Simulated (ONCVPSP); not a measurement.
**Pseudopotential generation for Np: ONCV, PBE, fully relativistic.**

```
Element                 : Np
Generator               : ONCVPSP 4.0.1
Type                    : optimised norm-conserving Vanderbilt (ONCV)
Functional              : PBE
Relativity              : fully relativistic
Frozen core             : [Xe] 4f14 5d10 6s2
Valence charge          : 13
Reference configuration : 5f4 6p6 6d1 7s1 (charge +1)
Partial waves           : 7s: rc 3.25 bohr, ncon 4, nbas 7, qcut 1.9 1/bohr, 2 projectors, debl 1.9 Ha; 6p: rc 1.95 bohr, ncon 4, nbas 7, qcut 3.7 1/bohr, 3 projectors, debl 0.6 Ha; 6d: rc 4.00 bohr, ncon 3, nbas 7, qcut 4.1 1/bohr, 1 projector; 5f: rc 1.75 bohr, ncon 5, nbas 10, qcut 8.2 1/bohr, 2 projectors, debl 1.9 Ha
Local potential         : polynomial inside 1.40 bohr (lpopt 5, dvloc0 0 Ha)
Core correction         : Teter function, fcfact 2.75, rcfact 1.25
```

Open shells are filled in proportion to 2j + 1.

All-electron outer shells of the reference configuration (PBE, scalar-relativistic, ld1.x):

| shell | level (eV) | outermost node (bohr) | outermost maximum (bohr) |
| --- | --- | --- | --- |
| 6s | -56.13 | 0.76 | 1.32 |
| 6p | -30.17 | 0.87 | 1.58 |
| 5f | -10.42 | 0.43 | 1.02 |
| 7s | -9.45 | 1.70 | 3.25 |
| 6d | -7.90 | 1.05 | 2.29 |

(1) Is a potential produced?

Results:

(1) No. ONCVPSP 4.0.1 stopped with "ERROR pspot: first pseudo wave function has node, program will stop": the optimised pseudo-wave of the first projector has a node, so the radial equation cannot be inverted for a potential. It happened in the s channel.

Time and hardware: the ONCVPSP run behind this lasted 0.7 s of wall time on one thread (processor not recorded).
